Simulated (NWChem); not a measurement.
System meant: Al$_{2}$H$_{2}$O$_{2}$F$_{4}$; SMILES of its parts [Al]([F])([OH])[F].[F][Al]([OH])[F]

Input file for NWChem:

```
start job
memory heap 200 mb stack 900 mb global 1100 mb
geometry units angstroms noautoz
  Al    -0.000000     1.402424    -0.000001
  Al    -0.000001    -1.402424    -0.000001
  O     -0.000985     0.000000     1.208900
  H     -0.376994    -0.000000     2.104334
  F      1.432317     2.259646    -0.075766
  F     -1.432321     2.259640     0.075763
  O      0.000988    -0.000000    -1.208894
  H      0.376996    -0.000000    -2.104331
  F      1.432317    -2.259646    -0.075766
  F     -1.432321    -2.259640     0.075763
end
basis spherical
  * library def2-svp
end
dft
  odft
  mult 2
  xc b3lyp
  iterations 150
  mulliken
end
task dft energy
```

End of the output:

```
 Summary of "ao basis" -> "" (spherical)
 ------------------------------------------------------------------------------
       Tag                 Description            Shells   Functions and Types
 ---------------- ------------------------------  ------  ---------------------
 *                          def2-svp                  on all atoms

                                 NWChem DFT Module
                                 -----------------

 Summary of "ao basis" -> "ao basis" (spherical)
 ------------------------------------------------------------------------------
       Tag                 Description            Shells   Functions and Types
 ---------------- ------------------------------  ------  ---------------------
 Al                         def2-svp                 8       18   4s3p1d
 O                          def2-svp                 6       14   3s2p1d
 H                          def2-svp                 3        5   2s1p
 F                          def2-svp                 6       14   3s2p1d

 Summary of "ao basis" -> "ao basis" (spherical)
 ------------------------------------------------------------------------------
       Tag                 Description            Shells   Functions and Types
 ---------------- ------------------------------  ------  ---------------------
 Al                         def2-svp                 8       18   4s3p1d
 O                          def2-svp                 6       14   3s2p1d
 H                          def2-svp                 3        5   2s1p
 F                          def2-svp                 6       14   3s2p1d

  number of electrons :                   80
  multiplicity        :                    2
 ------------------------------------------------------------------------
  no. of electrons and multiplicity not compatible                  80
 ------------------------------------------------------------------------
 ------------------------------------------------------------------------
  current input line :
    25: task dft energy
 ------------------------------------------------------------------------
 ------------------------------------------------------------------------
 There is an error in the input file
 ------------------------------------------------------------------------
 For more information see the NWChem manual at https://nwchemgit.github.io

0: no. of electrons and multiplicity not compatible:Received an Error in Communication
```

Task: Find the fault in this run and fix the input.

Result: The input was rejected before any calculation. Cause: the multiplicity doesn't fit the number of electrons (an even count wants an odd multiplicity, and the reverse). This input runs:
```
start job
memory heap 200 mb stack 900 mb global 1100 mb
geometry units angstroms noautoz
  Al    -0.000000     1.402424    -0.000001
  Al    -0.000001    -1.402424    -0.000001
  O     -0.000985     0.000000     1.208900
  H     -0.376994    -0.000000     2.104334
  F      1.432317     2.259646    -0.075766
  F     -1.432321     2.259640     0.075763
  O      0.000988    -0.000000    -1.208894
  H      0.376996    -0.000000    -2.104331
  F      1.432317    -2.259646    -0.075766
  F     -1.432321    -2.259640     0.075763
end
basis spherical
  Al library def2-svp
  O library def2-svp
  H library def2-svp
  F library def2-svp
end
dft
  xc b3lyp
  iterations 150
  mulliken
end
task dft energy
```
It converges to -1035.85149 Ha (B3LYP/def2-SVP).
